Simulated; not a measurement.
The numbers below are computed, except where a source is named.
No III, 100 electrons, occupied as [Rn] 5f13 7p1 (not the ground configuration).

Level of theory: Dirac Kohn-Sham, PBE, spin-unpolarised, spherical densities, finite nucleus; open shells are shared between the two j in proportion to 2j + 1; Fermi nuclear charge, rms radius 5.9 fm (estimated from 0.836 A^(1/3) + 0.57 fm) (a radial shooting solver on a logarithmic mesh with Libxc functionals).

Energy parts (eV):
total: -1000249.92
kinetic: 1306401.84
electron-nucleus: -2656196.86
Hartree: 365394.37
exchange-correlation: -15849.26

Orbitals (lengths in bohr, moments of r in powers of bohr; <r^-3> diverges for s and p1/2):
\begin{tabular}{lrrrrrrr}
orbital & occ. & eigenvalue (eV) & <r^2> & <r^4> & <r^-3> & <1/r> & small-component weight \\ \hline
1s1/2 & 2 & -149491.5 & 0.0001930 & 1.109e-07 & - & 149.4 & 1.63e-01 \\
2s1/2 & 2 & -29099.43 & 0.002789 & 0.00001418 & - & 38.79 & 3.92e-02 \\
2p1/2 & 2 & -28213.42 & 0.001866 & 7.781e-06 & - & 38.91 & 3.96e-02 \\
2p3/2 & 4 & -21727.44 & 0.003019 & 0.00001798 & 51760 & 25.71 & 3.18e-02 \\
3s1/2 & 2 & -7592.631 & 0.01816 & 0.0005041 & - & 13.91 & 1.37e-02 \\
3p1/2 & 2 & -7175.142 & 0.01609 & 0.0004171 & - & 13.85 & 1.37e-02 \\
3p3/2 & 4 & -5640.937 & 0.02209 & 0.0007648 & 13450 & 10.34 & 1.14e-02 \\
3d3/2 & 4 & -4984.865 & 0.01635 & 0.0004708 & 2418 & 10.24 & 1.13e-02 \\
3d5/2 & 6 & -4694.834 & 0.01792 & 0.0005551 & 1739 & 9.622 & 1.07e-02 \\
4s1/2 & 2 & -2059.518 & 0.08251 & 0.009740 & - & 5.964 & 5.16e-03 \\
4p1/2 & 2 & -1862.929 & 0.08109 & 0.009625 & - & 5.863 & 5.07e-03 \\
4p3/2 & 4 & -1442.757 & 0.1064 & 0.01640 & 3757 & 4.663 & 4.18e-03 \\
4d3/2 & 4 & -1133.196 & 0.1031 & 0.01622 & 648.4 & 4.491 & 3.96e-03 \\
4d5/2 & 6 & -1059.497 & 0.1106 & 0.01863 & 451.6 & 4.272 & 3.76e-03 \\
4f5/2 & 6 & -651.5911 & 0.09899 & 0.01689 & 118.3 & 4.038 & 3.42e-03 \\
4f7/2 & 8 & -630.8753 & 0.1025 & 0.01803 & 109.0 & 3.956 & 3.34e-03 \\
5s1/2 & 2 & -493.5538 & 0.3339 & 0.1556 & - & 2.717 & 1.82e-03 \\
5p1/2 & 2 & -411.0601 & 0.3538 & 0.1776 & - & 2.608 & 1.72e-03 \\
5p3/2 & 4 & -300.3720 & 0.4649 & 0.3074 & 982.4 & 2.144 & 1.37e-03 \\
5d3/2 & 4 & -179.7277 & 0.5561 & 0.4631 & 146.5 & 1.926 & 1.15e-03 \\
5d5/2 & 6 & -163.4504 & 0.6012 & 0.5429 & 99.86 & 1.836 & 1.07e-03 \\
5f5/2 & 5.57143 & -30.2437 & 1.200 & 2.945 & 14.80 & 1.336 & 6.08e-04 \\
5f7/2 & 7.42857 & -27.7833 & 1.286 & 3.454 & 13.17 & 1.294 & 5.77e-04 \\
6s1/2 & 2 & -85.9830 & 1.601 & 3.685 & - & 1.132 & 4.46e-04 \\
6p1/2 & 2 & -60.8489 & 1.966 & 5.740 & - & 1.011 & 3.62e-04 \\
6p3/2 & 4 & -43.2669 & 2.830 & 12.04 & 144.1 & 0.8132 & 2.48e-04 \\
7p1/2 & 0.333333 & -14.0552 & 14.22 & 293.2 & - & 0.3506 & 4.93e-05 \\
7p3/2 & 0.666667 & -11.9442 & 18.83 & 503.6 & 18.83 & 0.3021 & 3.88e-05 \\
\end{tabular}

The highest occupied level is 7p3/2 at -11.944 eV. Summed over all electrons, <r^2> = 64.65 bohr^2, which gives a Langevin (diamagnetic) susceptibility term of -51.2 x 10^-6 cm^3/mol.

The calculation behind this took 0.16 s (wall time) on one thread (processor not recorded).
